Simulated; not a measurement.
In(F)3(OH2) (F3H2InO), SMILES O.[F][In]([F])[F] (of its parts, which are bonded in the computed structure), neutral, multiplicity 1.

Geometry optimised at B3LYP-D3(BJ)/def2-SVP. The geometry has at least one imaginary mode, so it is a saddle point at that level. The structure was generated by enumeration; whether it is a known compound was not checked. The def2 effective core potentials stand for the cores of In; spin–orbit coupling is left out.

Two levels are set side by side: PBE/def2-SVPD and CAM-B3LYP/def2-SVPD. Energy differences of separate SCF runs at the same geometry; the states with an electron removed or added have multiplicity 2 and 2. Differences are taken from unrounded values.

```
quantity                           CAM-B3LYP    PBE  PBE minus CAM-B3LYP
---------------------------------  ---------  -----  -------------------
vertical ionisation energy (eV)        13.48  12.05                -1.42
vertical electron affinity (eV)         0.97   1.06                 0.10
vertical singlet–triplet gap (eV)       6.33   5.11                -1.22
```
